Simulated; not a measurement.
C₂H₇BS₂. Charge 0, multiplicity 1. The bonds changed during the relaxation, so this is another structure than the one it started from.

Cartesian coordinates in Å:
```
C 0.088 -1.162 1.075
B -0.226 -1.214 -0.470
S 1.093 -0.665 -1.751
S -0.571 0.480 -1.442
C -0.037 1.832 -0.382
H 0.828 -0.415 1.372
H -0.819 -1.010 1.670
H 0.492 -2.135 1.372
H -1.006 -2.013 -0.903
H 0.517 2.551 -0.983
H 0.581 1.453 0.428
H -0.941 2.298 0.015
```

(1) What are the harmonic wavenumbers in cm⁻¹ at PBE0-D4/def2-TZVP (finite differences of forces, unscaled)? (Estimate.)

(2) Is this a minimum?

(3) Give the ideal-gas thermochemistry at 298.15 K and 1 bar (rigid rotor, harmonic oscillator; point group C1, symmetry number 1).

## Answers

(1) Computed: 126, 141, 200, 223, 275, 325, 374, 519, 620, 720, 803, 851, 914, 966, 974, 1002, 1112, 1325, 1337, 1442, 1452, 1460, 1473, 2590, 3036, 3067, 3100, 3120, 3162, 3195.

(2) Yes, all 30 modes are real.

(3) Zero-point energy 238.7 kJ/mol; H(298) − E = 260.3 kJ/mol; entropy 347.4 J/(mol·K), of which translation 167.0, rotation 113.1, vibration 67.2; G(298) − E = 156.7 kJ/mol.

Wall-clock times of runs on this molecule (12 atoms): PBE0-D4/def2-TZVP relaxation, 35 s; PBE0-D4/def2-TZVP vibrational analysis, 3.5 min. They ran on 4 threads of Arm Neoverse V1. The hosts were shared, and the program was a development build.
